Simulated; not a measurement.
All-electron atom: Fm2+ in [Rn] 5f12. Method: Dirac Kohn-Sham, exchange-only B88, spin-unpolarised, spherical densities, finite nucleus; open shells fill j = l - 1/2 first; Fermi nuclear charge, rms radius 5.89 fm (estimated from 0.836 A^(1/3) + 0.57 fm); computed with a radial shooting solver on a logarithmic mesh with Libxc functionals.

Radial electron density D(r) = 4 pi r^2 rho(r):

```
   r/bohr * D(r) (the largest magnitude, 197, reaches the edge; | marks zero)
 0.002194 |                       *
 0.002554 |                          *
  0.00295 |                              *
 0.003406 |                                 *
 0.003966 |                                     *
  0.00458 |                                        *
 0.005332 |                                          *
 0.006158 |                                            *
 0.007111 |                                             *
 0.008279 |                                            *
 0.009561 |                                           *
  0.01113 |                                          *
  0.01285 |                                        *
  0.01485 |                                       *
  0.01728 |                                       *
  0.01996 |                                        *
  0.02324 |                                            *
  0.02683 |                                                *
  0.03124 |                                                    *
  0.03608 |                                                      *
  0.04167 |                                                     *
  0.04851 |                                                  *
  0.05602 |                                              *
  0.06521 |                                            *
  0.07531 |                                              *
  0.08698 |                                                  *
   0.1013 |                                                     *
   0.1169 |                                                    *
   0.1361 |                                             *
   0.1572 |                                      *
    0.183 |                                  *
   0.2114 |                                     *
   0.2441 |                                        *
   0.2842 |                                      *
   0.3282 |                               *
   0.3821 |                     *
   0.4413 |               *
   0.5096 |              *
   0.5933 |             *
   0.6852 |            *
   0.7977 |          *
   0.9212 |       *
    1.064 |     *
    1.239 |    *
     1.43 |   *
    1.665 | *
    1.923 |*
    2.239 |*
    2.586 *
    2.986 *
    3.476 *
    4.015 *
    4.674 *
    5.397 *
```

D(r) has 4 maxima, at r = 0.00746, 0.0373, 0.105, 0.254 bohr, and minima at 0.0160, 0.0652, 0.183 bohr, inside which lie 2.12, 10.76, 30.22 electrons.

Timing: the calculation behind this took 0.26 s of wall time on one thread (processor not recorded).
